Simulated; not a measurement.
Reactions of CH₅ClSiTe, SMILES `[SiH3][Te]CCl`.

Isolated molecules relaxed with PBE0-D4/def2-TZVP; ΔE leaves out vibrations. CBS: MP2 limit from def2 TZ/QZ plus the TZ coupled-cluster correction, frozen cores. This one scheme is used for every species, atoms too. Functionals use def2-TZVPP. Open shells (•) are unrestricted, without spin–orbit coupling. Spin–orbit coupling would lower the free atoms: a little for C, Cl, Si; strongly for Te. Elements past krypton have def2 core potentials. For Cd, Se, Te outer-core shells are correlated without core-valence functions, so the limit isn't a true one: a few kJ/mol of doubt a bond, and 10 to 20 or more in all where bonds break to atoms. Scalar relativity is left out up to krypton. One conformer a species, not always the lowest.

```tsv
reaction	CCSD/CBS(def2) (kJ/mol)	r2SCAN-D4 (kJ/mol)	B2PLYP (kJ/mol)	CCSD(T)/CBS(def2) (kJ/mol)
`[SiH3][Te]CCl` + `[SiH3]C[SeH]` → `[SiH3]C[Se][SiH3]` + `ClC[TeH]`	0	1	1	1
`[SiH3][Te]CCl` + `[SiH3][NH][AlH][Cl]` → `[SiH3][N]([SiH3])[AlH][Cl]` + `ClC[TeH]`	3	7	5	4
`[SiH3][Te]CCl` + `[OH][Cd][Cl]` → `[SiH3][O][Cd][Cl]` + `ClC[TeH]`	-49	-43	-53	-45
`[SiH3][Te]CCl` + `CC` → `CC[Te][SiH3]` + `CCl`	-12	-10	-10	-12
`[SiH3][Te]CCl` + `OBO` → `OB(O)[Te][SiH3]` + `CCl`	-83	-91	-84	-83
`[SiH3][Te]CCl` + CH₄ → `CC[Te][SiH3]` + HCl	-30	-25	-25	-29
`[SiH3][Te]CCl` → C• + Cl• + 5 H• + Si• + Te•	2642	2668	2620	2687
```

Largest T1 diagnostic: 0.015, for `[OH][Cd][Cl]`.

Wall-clock times of runs on species here (2 to 12 atoms): PBE0-D4/def2-TZVPP single point (15 runs), 0.2 to 9.5 s each on 2 to 4 threads, plus one NVIDIA H100 GPU for one of the runs; PBE0-D4/def2-TZVP vibrational analysis (13 runs), 1.5 s to 5.2 min each on 2 to 4 threads, plus one NVIDIA H100 GPU for one of the runs. They ran on various AMD EPYC and Arm Neoverse processors (where recorded). Some hosts and some GPUs were shared with other jobs. The program was a development build.
